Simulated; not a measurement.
Species: Hg+. Configuration: [Xe] 4f14 5d10 6s1 (the NIST ground configuration). All-electron calculation, Dirac Kohn-Sham, PBE, spin-unpolarised, spherical densities, point nucleus. Program: a radial shooting solver on a logarithmic mesh with Libxc functionals.

Unscreened Slater integrals over Kohn-Sham orbitals (cm^-1). Large and small components are both included.

| integral | value |
|---|---|
| F0(6s1/2,6s1/2) | 78814 |
| F0(6s1/2,5d5/2) | 93209 |
| G2(6s1/2,5d5/2) | 22797 |
| F0(6s1/2,5d3/2) | 93971 |
| G2(6s1/2,5d3/2) | 20814 |
| F0(6s1/2,5p3/2) | 98129 |
| G1(6s1/2,5p3/2) | 7631.5 |
| F0(5d5/2,5d5/2) | 133100 |
| F2(5d5/2,5d5/2) | 68170 |
| F4(5d5/2,5d5/2) | 44894 |
| F0(5d5/2,5d3/2) | 135790 |
| F2(5d5/2,5d3/2) | 69578 |
| G2(5d5/2,5d3/2) | 69470 |
| G4(5d5/2,5d3/2) | 45806 |
| F0(5d5/2,5p3/2) | 152660 |
| F2(5d5/2,5p3/2) | 75092 |
| G1(5d5/2,5p3/2) | 90843 |
| G3(5d5/2,5p3/2) | 56075 |
| F0(5d3/2,5d3/2) | 138650 |
| F2(5d3/2,5d3/2) | 71227 |
| F0(5d3/2,5p3/2) | 156790 |
| F2(5d3/2,5p3/2) | 78474 |
| G1(5d3/2,5p3/2) | 96635 |
| G3(5d3/2,5p3/2) | 59687 |
| F0(5p3/2,5p3/2) | 184650 |
| F2(5p3/2,5p3/2) | 99348 |

Run time: the calculation behind this took 0.24 s of wall time on one thread of Arm Neoverse N1. The host was shared with other jobs, which can slow a run.
